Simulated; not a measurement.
Kinetic energies: the exact non-interacting value of the Kohn-Sham orbitals and orbital-free approximations, as 100 (|E| - |E exact|)/|E exact|, negative where the magnitude is too small. Species: B2+ [He] 2s1; H 1s1. Method: non-relativistic Kohn-Sham, exchange-only B88, spin-polarised, spherical densities, point nucleus; computed with a radial shooting solver on a logarithmic mesh with Libxc functionals. Every spin shell is full or empty, so the densities are truly spherical. Functionals are evaluated on that one density, not self-consistently.

functional           B2+         H
exact (hartree)  23.3653  0.497914
Thomas-Fermi       -9.98     -9.18
von Weizsacker     -4.95     0.00
TF + vW/9          +0.58     +1.93
TF + vW/5          +9.03    +10.82
LC94               +0.38     +1.51
APBEK              +0.34     +1.39
revAPBEK           +1.17     +2.28
Perdew 92          +0.60     +1.96
Thakkar            +0.61     +1.75
Pearson            -3.94     -3.04
LKT               +56.22    +61.44
PG1               +48.86    +53.98
DePristo-Kress     -0.11     +1.85
Ernzerhof          +3.37     +5.55

Time and hardware: of two timed runs behind this, the shorter took 0.1 s of wall time and the longer 0.13 s, on one thread (processor not recorded).
